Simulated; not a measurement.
`[F][Zn][Cl]` + CH₃OH → `C[O][Zn][Cl]` + H–F  (ligand exchange at a Zn–F bond)

Gas-phase electronic energies from the program, PBE0-D4/def2-TZVP geometries. CCSD(T)/CBS adds triple-zeta CCSD(T) − MP2 to the extrapolated MP2 energy (def2 sets, frozen cores). This one scheme is used for every species. Functionals use def2-TZVPP. HSE06 is defined as in plane-wave codes. Scalar relativity is left out up to krypton. Each species was taken in one conformer, which may not be the lowest.

| level | ΔE (eV) |
| --- | --- |
| r2SCAN0-D4 | 0.40 |
| HSE06 | 0.41 |

(1) What does CCSD(T)/CBS give? (An estimate is asked.)

Largest T1 diagnostic among the species: 0.016.

## Answers

(1) The program gave: +0.38 eV. The listed levels differ from it by 0.02, 0.03 eV.

The D4 term adds −0.05 eV with B3LYP and −0.03 eV with PBE0; it sums over pairs of atoms, weighted by their polarisabilities, and B3LYP, whose exchange is more repulsive, gets the larger term. Leaving LDA and LC-ωPBE aside and taking each functional with its dispersion term where it has one, the values, not all of them listed here, spread over 0.08 eV, from revPBE-D4 to B97M-V. LDA lies −0.09 eV from PBE without D4. In def2-TZVPP, CCSD(T) changes the Hartree–Fock value by −0.20 eV (the triples alone add −0.03 eV) and MP2 by −0.24 eV.

B3LYP here is the variant with VWN-RPA as its local correlation; programs differ in this.

Wall times of runs on species here (2 to 7 atoms): revPBE-D4/def2-TZVPP single point (4 runs), 0.15 to 1.2 s each; PBE0-D4/def2-TZVP vibrational analysis (4 runs), 1.2 to 68 s each. They ran on 2 to 4 threads of AMD EPYC 7R43 or Arm Neoverse V1 (where recorded). Some hosts were shared, and the program was a development build.
